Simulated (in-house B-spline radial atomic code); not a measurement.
Orbital energies and mean radii along the 29-electron series, configuration [Ar] 3d10 4s1. The effective charge is n√(-2ε), a non-relativistic measure. Computed with a radial B-spline atomic code at the basis-set limit: Dirac-Hartree-Fock, average of the configuration, finite nuclei.

| ion | Z | energy of 4s1/2 (Eh) | mean radius of 4s1/2 (bohr) | energy of 3d3/2 (Eh) | mean radius of 3d3/2 (bohr) | energy of 2p3/2 (Eh) | mean radius of 2p3/2 (bohr) | effective charge of 4s1/2 |
| --- | --- | --- | --- | --- | --- | --- | --- | --- |
| Th61+ | 90 | -158.77 | 0.29396 | -259.3 | 0.13462 | -739.44 | 0.057242 | 71.279 |
| Pa62+ | 91 | -163.97 | 0.28916 | -267.25 | 0.13268 | -759.16 | 0.056524 | 72.438 |
| U63+ | 92 | -169.28 | 0.28447 | -275.33 | 0.1308 | -779.16 | 0.055822 | 73.599 |
| Np64+ | 93 | -174.7 | 0.27988 | -283.54 | 0.12896 | -799.43 | 0.055135 | 74.768 |
| Pu65+ | 94 | -180.22 | 0.27541 | -291.87 | 0.12716 | -819.98 | 0.054464 | 75.94 |
| Am66+ | 95 | -185.85 | 0.27103 | -300.33 | 0.12541 | -840.8 | 0.053806 | 77.119 |
| Cm67+ | 96 | -191.61 | 0.26675 | -308.92 | 0.12371 | -861.89 | 0.053163 | 78.304 |
| Bk68+ | 97 | -197.48 | 0.26256 | -317.64 | 0.12204 | -883.27 | 0.052533 | 79.494 |
| Cf69+ | 98 | -203.47 | 0.25845 | -326.49 | 0.12041 | -904.92 | 0.051916 | 80.691 |
| Es70+ | 99 | -209.58 | 0.25444 | -335.46 | 0.11882 | -926.85 | 0.051312 | 81.893 |
| Fm71+ | 100 | -215.81 | 0.2505 | -344.56 | 0.11726 | -949.06 | 0.05072 | 83.102 |
| Md72+ | 101 | -222.17 | 0.24664 | -353.8 | 0.11574 | -971.54 | 0.050139 | 84.318 |
| No73+ | 102 | -228.67 | 0.24286 | -363.17 | 0.11426 | -994.31 | 0.04957 | 85.541 |
| Lr74+ | 103 | -235.29 | 0.23915 | -372.66 | 0.1128 | -1017.35 | 0.049013 | 86.771 |
| Rf75+ | 104 | -242.05 | 0.2355 | -382.29 | 0.11138 | -1040.68 | 0.048466 | 88.009 |
| Db76+ | 105 | -248.95 | 0.23193 | -392.05 | 0.10999 | -1064.29 | 0.047929 | 89.255 |
| Sg77+ | 106 | -255.99 | 0.22841 | -401.95 | 0.10862 | -1088.18 | 0.047403 | 90.508 |

How does the screening of 4s1/2 change?

Z less the effective charge goes from 18.72 at Z = 90 to 15.49 at Z = 106; as the effective charge is taken from the energy by the non-relativistic formula, relativistic binding enters this too.

Run times: 17 timed runs behind this took 0.42 to 0.94 s of wall time each (median 0.62 s), on one thread (processor not recorded).
